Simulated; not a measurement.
Results of a calculation; reference values are marked as such.
Fr27+, 60 electrons, occupied as [Kr] 4d10 4f14.

Level of theory: non-relativistic Kohn-Sham, LB94 model potential, spin-polarised, spherical densities, point nucleus; relativity is left out, which matters for an element this heavy (a radial shooting solver on a logarithmic mesh with Libxc functionals).

Energy parts (hartree):
part                   energy
kinetic            22194.9755
electron-nucleus  -51055.8538
Hartree             7059.8637
(The LB94 potential has no energy functional, so no total or exchange-correlation energy is given.)

Orbitals (lengths in bohr, moments of r in powers of bohr; r(max) is where P^2 peaks):
| orbital | occ. | eigenvalue (hartree) | r(max) | <r^2> |
|---|---|---|---|---|
| 1s | 2 | -3321.062 | 0.01154 | 0.0004032 |
| 2s | 2 | -591.1183 | 0.06251 | 0.006213 |
| 2p | 6 | -571.9813 | 0.04839 | 0.004565 |
| 3s | 2 | -165.1950 | 0.1695 | 0.03768 |
| 3p | 6 | -155.8792 | 0.1590 | 0.03445 |
| 3d | 10 | -138.4506 | 0.1240 | 0.02618 |
| 4s | 2 | -58.69241 | 0.3718 | 0.1714 |
| 4p | 6 | -54.46446 | 0.3688 | 0.1725 |
| 4d | 10 | -46.61054 | 0.3567 | 0.1721 |
| 4f | 14 | -35.82653 | 0.3040 | 0.1630 |

The highest occupied level is 4f at -974.89 eV. The density falls to 0.001 e/bohr^3 at r = 1.23 bohr. The electron density at the nucleus is 4.739e+05 e/bohr^3.

Cost: the run behind this needed 0.29 s (wall time) on one thread (processor not recorded).
